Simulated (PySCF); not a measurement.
H₈Al₂N₂, singlet, at a GFN2-xTB geometry (such geometries of metal compounds can be far from the true shape); WB97X/STO-3G (PySCF).

The PySCF input:
```python
from pyscf import gto, scf, dft

mol = gto.Mole()
mol.atom = '''
    Al    1.399493   -0.054265   -0.082748
    Al   -1.401114    0.052967   -0.049454
    N     0.053378    1.372656    0.069067
    H     0.076608    2.174809   -0.560434
    H     0.079746    1.767903    1.014101
    H     2.233194   -0.072631    1.225117
    H     2.028186   -0.092765   -1.492921
    N    -0.051338   -1.371023    0.097289
    H    -0.089804   -2.185373   -0.515584
    H    -0.054429   -1.747634    1.050264
    H    -2.202497    0.097205    1.277850
    H    -2.064208    0.063927   -1.444270
'''
mol.basis = 'sto-3g'
mol.charge = 0
mol.spin = 0
mol.verbose = 4
mol.build()

mf = dft.RKS(mol)
mf.xc = 'wb97x'
mf.kernel()
```

Task: Write the output that PySCF gives for this input, abridged.

Result: 
```
PySCF version 2.14.0

[INPUT] verbose = 4
[INPUT] num. atoms = 12
[INPUT] num. electrons = 48
[INPUT] charge = 0
[INPUT] spin (= nelec alpha-beta = 2S) = 0
[INPUT] symmetry False subgroup None
[INPUT] Mole.unit = angstrom
[INPUT] Symbol           X                Y                Z      unit          X                Y                Z       unit  Magmom
[INPUT]  1 Al     1.399493000000  -0.054265000000  -0.082748000000 AA    2.644658483246  -0.102545988150  -0.156371057356 Bohr   0.0
[INPUT]  2 Al    -1.401114000000   0.052967000000  -0.049454000000 AA   -2.647721729294   0.100093123640  -0.093454515764 Bohr   0.0
[INPUT]  3 N      0.053378000000   1.372656000000   0.069067000000 AA    0.100869801077   2.593943903241   0.130517714245 Bohr   0.0
[INPUT]  4 H      0.076608000000   2.174809000000  -0.560434000000 AA    0.144768138951   4.109793383239  -1.059066770894 Bohr   0.0
[INPUT]  5 H      0.079746000000   1.767903000000   1.014101000000 AA    0.150698099530   3.340852484797   1.916373152648 Bohr   0.0
[INPUT]  6 H      2.233194000000  -0.072631000000   1.225117000000 AA    4.220125043022  -0.137252698153   2.315135600549 Bohr   0.0
[INPUT]  7 H      2.028186000000  -0.092765000000  -1.492921000000 AA    3.832716069677  -0.175300443945  -2.821211815612 Bohr   0.0
[INPUT]  8 N     -0.051338000000  -1.371023000000   0.097289000000 AA   -0.097014759783  -2.590857980480   0.183849564933 Bohr   0.0
[INPUT]  9 H     -0.089804000000  -2.185373000000  -0.515584000000 AA   -0.169704964890  -4.129756450019  -0.974312554208 Bohr   0.0
[INPUT] 10 H     -0.054429000000  -1.747634000000   1.050264000000 AA   -0.102855903234  -3.302549625978   1.984711318490 Bohr   0.0
[INPUT] 11 H     -2.202497000000   0.097205000000   1.277850000000 AA   -4.162116120176   0.183690827938   2.414786528275 Bohr   0.0
[INPUT] 12 H     -2.064208000000   0.063927000000  -1.444270000000 AA   -3.900787784136   0.120804521965  -2.729274749926 Bohr   0.0

nuclear repulsion = 219.409070555026
number of shells = 24
number of NR pGTOs = 108
number of NR cGTOs = 36
basis = sto-3g
ecp = {}

******** <class 'pyscf.dft.rks.RKS'> ********
method = RKS
initial guess = minao
damping factor = 0
level_shift factor = 0
DIIS = <class 'pyscf.scf.diis.CDIIS'>
diis_start_cycle = 1
diis_space = 8
diis_damp = 0
SCF conv_tol = 1e-09
SCF conv_tol_grad = None
SCF max_cycles = 50
direct_scf = True
direct_scf_tol = 1e-13
XC library pyscf.dft.libxc version 7.1.2
    S. Lehtola, C. Steigemann, M. J. T. Oliveira, and M. A. L. Marques,  SoftwareX 7, 1–5 (2018)
XC functionals = wb97x
    J.-D. Chai and M. Head-Gordon,  J. Chem. Phys. 128, 084106 (2008)
radial grids:
    Treutler-Ahlrichs [JCP 102, 346 (1995); DOI:10.1063/1.469408] (M4) radial grids

becke partition: Becke, JCP 88, 2547 (1988); DOI:10.1063/1.454033
pruning grids: <function nwchem_prune>
grids dens level: 3
symmetrized grids: False
atomic radii adjust function: <function treutler_atomic_radii_adjust>
small_rho_cutoff = 0
Set gradient conv threshold to 3.16228e-05
Initial guess from minao.
tot grids = 144632
init E= -591.719423095402
  HOMO = -0.355915937764786  LUMO = 0.1396801531987  gap/eV = 13.48586
cycle= 1 E= -591.935982872522  delta_E= -0.217  |g|= 0.467  |ddm|= 3.72
  HOMO = -0.219181070925255  LUMO = 0.418287177710079  gap/eV = 17.34639
cycle= 2 E= -591.991952266146  delta_E= -0.056  |g|= 0.279  |ddm|= 0.938
  HOMO = -0.274547103244304  LUMO = 0.385226210886623  gap/eV = 17.95335
cycle= 3 E= -592.014013418238  delta_E= -0.0221  |g|= 0.0233  |ddm|= 0.351
  HOMO = -0.274680332496  LUMO = 0.390627015748508  gap/eV = 18.10394
cycle= 4 E= -592.014321558494  delta_E= -0.000308  |g|= 0.00376  |ddm|= 0.0538
  HOMO = -0.275306673112447  LUMO = 0.389607928032339  gap/eV = 18.09325
cycle= 5 E= -592.014327301783  delta_E= -5.74e-06  |g|= 0.000546  |ddm|= 0.00663
  HOMO = -0.275200367145876  LUMO = 0.389701405833799  gap/eV = 18.09290
cycle= 6 E= -592.014327488  delta_E= -1.86e-07  |g|= 4.83e-05  |ddm|= 0.00148
  HOMO = -0.275197541540618  LUMO = 0.389708683653037  gap/eV = 18.09302
cycle= 7 E= -592.014327489657  delta_E= -1.66e-09  |g|= 5.78e-06  |ddm|= 0.000139
  HOMO = -0.275198328627495  LUMO = 0.389708041782333  gap/eV = 18.09302
cycle= 8 E= -592.014327489676  delta_E= -1.98e-11  |g|= 4.89e-07  |ddm|= 1.55e-05
  HOMO = -0.275198278318819  LUMO = 0.389708109271179  gap/eV = 18.09302
Extra cycle  E= -592.014327489678  delta_E= -2.05e-12  |g|= 1.33e-07  |ddm|= 1.07e-06
converged SCF energy = -592.014327489678
```
